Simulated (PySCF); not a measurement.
Match the calculated data to a structure.

All candidates are C6H6O2.

* Polarisability: 78.6 au [PBE0/def2-SVPD]
* UV, strongest line: among the 8 lowest singlet transitions: S2 at 6.18 eV (200 nm, f = 0.308) [TDDFT PBE0/def2-SVPD]
* Rotational structure: rotational constants A, B, C: 9.024, 0.950, 0.864 GHz [GFN2-xTB]
* Dipole: 1.98 D [PBE0/def2-SVPD]
* UV, first state: lowest singlet excitation: 5.79 eV (214 nm, f = 0.001) [TDDFT PBE0/def2-SVPD]
* Triplet: lowest triplet excitation (Tamm–Dancoff): 4.22 eV [TDA PBE0/def2-SVPD]

Electronic properties: PySCF, gas phase, density fitting. Levels stand in brackets. One conformer (not necessarily the lowest) at the GFN2-xTB geometry, without solvent, vibrations or thermal averaging.

Question: Which candidate is it?
A. `C=Cc1ccc(O)o1`
B. `C#CCC(=O)OC=C`
C. `Cc1cccc(=O)o1`
D. `Oc1ccc(O)cc1`

Answer: B. It is `C#CCC(=O)OC=C`. Numbering: `[CH:1]#[C:2][CH2:3][C:4](=[O:5])[O:6][CH:7]=[CH2:8]`. Its formula, C6H6O2, gives 4 degrees of unsaturation: 0 rings and 4 π bonds in the structure found. The optimised geometry has point group Cs and is an asymmetric top.

The others, at the same levels:
- `Oc1ccc(O)cc1` fails: its computed lowest singlet excitation is 4.73 eV (262 nm, f = 0.058) (against 5.79 eV), lowest triplet excitation (Tamm–Dancoff) is 3.67 eV (against 4.22 eV) and static isotropic polarisability is 77.0 au (against 78.6 au).
- `Cc1cccc(=O)o1` fails: its computed lowest singlet excitation is 4.47 eV (278 nm, f = 0.172) (against 5.79 eV), lowest triplet excitation (Tamm–Dancoff) is 2.85 eV (against 4.22 eV) and rotational constant A is 3.645 GHz (against 9.024 GHz).
- `C=Cc1ccc(O)o1` fails: its computed lowest singlet excitation is 4.62 eV (269 nm, f = 0.457) (against 5.79 eV), lowest triplet excitation (Tamm–Dancoff) is 2.74 eV (against 4.22 eV) and static isotropic polarisability is 84.0 au (against 78.6 au).

Each candidate is one conformer, not necessarily the lowest. The conformers computed, where there is a choice (atom-mapped SMILES and torsion angles):
- `[CH:1]#[C:2][CH2:3][C:4](=[O:5])[O:6][CH:7]=[CH2:8]`: C2–C3–C4–O5 1°, C3–C4–O6–C7 180°, C4–O6–C7–C8 180°
- `[OH:1][c:2]1[cH:3][cH:4][c:5]([OH:6])[cH:7][cH:8]1`: H–O1–C2–C3 0°, H–O6–C5–C4 180°
- `[CH2:1]=[CH:2][c:3]1[cH:4][cH:5][c:6]([OH:7])[o:8]1`: C1–C2–C3–C4 180°, H–O7–C6–C5 180°

Cost: 4 timed runs behind this (TDDFT PBE0/def2-SVPD; inputs of 14 atoms) needed 25 s to 1.8 min of wall time each, on one thread of various AMD EPYC, Arm Neoverse and Intel Xeon processors (where recorded). Some hosts were shared with other jobs.
